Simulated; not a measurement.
Values are calculated unless marked as measured or tabulated.
Charge is removed step by step from the 3d5/2 level of U3+, starting from [Ar] 3d(3/2: 4, 5/2: 6) 4s2 4p6 4d10 4f14 5s2 5p6 5d10 5f3 6s2 6p6. Level of theory: Dirac Kohn-Sham, BLYP, spin-unpolarised, spherical densities, finite nucleus; open shells fill j = l - 1/2 first; Fermi nuclear charge, rms radius 5.8571 fm (a radial shooting solver on a logarithmic mesh with Libxc functionals).

| removed (e) | E - E(0) (eV) | eigenvalue (eV) | E minus straight line (eV) |
|---|---|---|---|
| 0 | 0.000 | -3512.6 | 0.000 |
| 0.25 | 881.18 | -3536.9 | -9.202 |
| 0.5 | 1768.5 | -3561.4 | -12.301 |
| 0.75 | 2661.9 | -3586.1 | -9.249 |
| 1 | 3561.5 | -3611.0 | 0.000 |

Removing the whole electron costs 3561.5 eV by Delta-SCF, against 3512.6 eV from minus the eigenvalue at the starting occupation. Slater's transition state (half an electron removed) gives 3561.4 eV. Integrating minus the eigenvalue over the occupation (Janak's theorem) gives 3561.5 eV. The mean slope of the eigenvalue, de/dn, is 98.4 eV per electron.

Timing: 5 timed runs behind this took 0.18 to 0.19 s of wall time each (median 0.18 s), on one thread (processor not recorded).
